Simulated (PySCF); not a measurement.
Al(H)(Cl)2(NH3) (AlCl2H4N), SMILES N.[AlH]([Cl])[Cl] (of its parts, which are bonded in the computed structure), neutral, multiplicity 1. Geometry: PBE0-D3(BJ)/def2-SVP.

These are PySCF 2.14.0 with PBE0-D3(BJ)/def2-SVP values and carry that method's errors.

Harmonic wavenumbers (cm⁻¹): 82, 142, 145, 188, 445, 463, 520, 557, 597, 716, 724, 1218, 1609, 1621, 1965, 3478, 3604, 3617. Rotational constants (GHz): 4.216, 1.992, 1.533; symmetry number 1.

**Question.** Work out the zero-point energy and the ideal-gas rigid-rotor harmonic-oscillator thermochemistry at 298.15 K and 1 atm.

**Answer.** ZPE = ½ Σ hcν = ½ × 21692 cm⁻¹ = 31.01 kcal/mol. H − E(el) = 35.87 kcal/mol. Entropy in cal/(mol K): translation 40.16, rotation 27.61, vibration 15.40, total 83.17. G − E(el) = 11.07 kcal/mol. Cp = 23.55 cal/(mol K). Modes under 150 cm⁻¹ make the vibrational entropy uncertain.
